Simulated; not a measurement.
`OC(O)I` + `N#CO` → `N#COC(O)O` + HI  (substitution at a C–I bond)

Isolated molecules relaxed with PBE0-D4/def2-TZVP; ΔE leaves out vibrations. CBS: MP2 limit from def2 TZ/QZ plus the TZ coupled-cluster correction, frozen cores. This one scheme is used for every species. DFT in def2-TZVPP. Elements past krypton have def2 core potentials. For I outer-core shells are correlated without core-valence functions, which leaves a few kJ/mol of doubt a bond. One conformer a species, not always the lowest.

```tsv
species	r2SCANh energy (Eh)
`OC(O)I`	-488.14265
`N#CO`	-168.61047
`N#COC(O)O`	-358.35269
HI	-298.41063
```

Task: Work out ΔE.

Result: ΔE = (-358.35269) + (-298.41063) − (-488.14265) − (-168.61047) = -0.01020 Eh = -26.8 kJ/mol. CCSD(T)/CBS gives -16.3 kJ/mol.

Largest T1 diagnostic among the species: 0.014.

From BLYP to BHLYP (50 % exact exchange), in def2-TZVPP and without D4, ΔE moves by −13.3 kJ/mol. At CCSD(T), def2-SVP lies −28.9 kJ/mol from the extrapolated value and def2-TZVPP −9.6 kJ/mol. Leaving LDA and LC-ωPBE aside and taking each functional with its dispersion term where it has one, the values, not all of them listed here, spread over 15.8 kJ/mol, from B97M-V to revPBE-D4. LDA lies −11.8 kJ/mol from PBE without D4.

Wall-clock times of runs on species here (2 to 9 atoms): revPBE-D4/def2-TZVPP single point (4 runs), 0.3 to 1.4 s each; PBE0-D4/def2-TZVP vibrational analysis (4 runs), 3.6 to 86 s each. They ran on 2 to 4 threads of AMD EPYC 7R13 or Intel Xeon Platinum 8581C (where recorded). Some hosts were shared with other jobs. The program was a development build.
